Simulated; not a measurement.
**Question.** Name a neutral molecule of B, C, O, S and H with LUMO energy (PBE/def2-TZVPP) between -1.60 and -1.30 eV and HOMO–LUMO gap (PBE0/def2-TZVPP) between 6.25 and 6.55 eV (PBE0-D4/def2-TZVP geometry).

**Answer.** `OB(O)c1ccsc1` (-1.56 eV, 6.27 eV). Other molecules can fit too; these were computed, each in one conformer that needn't be the lowest.

Wall-clock time of a run on this molecule: PBE0-D4/def2-TZVP relaxation, 23 s. It ran on one NVIDIA H100 GPU, with 2 threads of AMD EPYC 7R13. Shared host and GPU; development build.
